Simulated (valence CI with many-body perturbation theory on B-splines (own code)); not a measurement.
# Which ion has this spectrum?

A relativistic CI+MBPT calculation for an atom or ion with 115 electrons gives these levels (cm⁻¹):

```
  J  Parity      E     g
3/2     odd    0.0  1.38
1/2    even  16795  2.03
1/2     odd  25045  0.67
3/2     odd  28656  1.34
3/2    even  29619  0.80
5/2    even  30088  1.20
1/2    even  31016  2.01
1/2     odd  33668  0.67
3/2     odd  34964  1.34
3/2    even  35518  0.80
5/2    even  35742  1.20
5/2     odd  35869  0.86
7/2     odd  35873  1.14
1/2    even  36077  2.00
```

The energies are calculated, with errors of perhaps 300 cm⁻¹, more in some levels.

(1) Which is it?
A. Mc
B. Lv+
C. Og3+
D. Ts2+

Results:

(1) A. Mc, ground level (7s^2 7p1/2^2 7p3/2) J=3/2.

The calculation behind this needed 4.5 min of wall time on one thread of Intel Xeon at 2.3 GHz. The host was shared, so the time is rough.
